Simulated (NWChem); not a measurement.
# C₄H₄O₂; SMILES O=C[C@@H]1C=CO1

```xyz
10

O      0.0633     2.3623    -0.0030
C     -0.1724     1.2267    -0.3558
C     -0.0451     0.0109     0.5464
C      1.0869    -0.8889     0.0886
C      0.1135    -1.7417    -0.3193
O     -0.9936    -1.0279     0.1048
H     -0.4653     0.9489    -1.4134
H     -0.1635     0.2555     1.6210
H      2.1764    -0.8110     0.0450
H     -0.0026    -2.7114    -0.8267
```
Atoms are numbered in this order, from 1.

Program: NWChem. Structure relaxed at the PBE-D3(BJ)/def2-SVP level. Vertical excitations in the gas phase.

Q: What does the run give for LDA (Slater exchange, VWN5)/def2-SVP, full TDDFT? Quantities: lowest excitation, singlet (eV); oscillator strength of that lowest state; lowest state with f > 0.02, singlet (eV); oscillator strength of that bright state; orbital gap (eV).

A: 
| Item | Value |
|---|---|
| lowest excitation, singlet (eV) | 3.88 |
| oscillator strength of that lowest state | 0.017 |
| lowest state with f > 0.02, singlet (eV) | 5.10 |
| oscillator strength of that bright state | 0.026 |
| orbital gap (eV) | 3.54 |
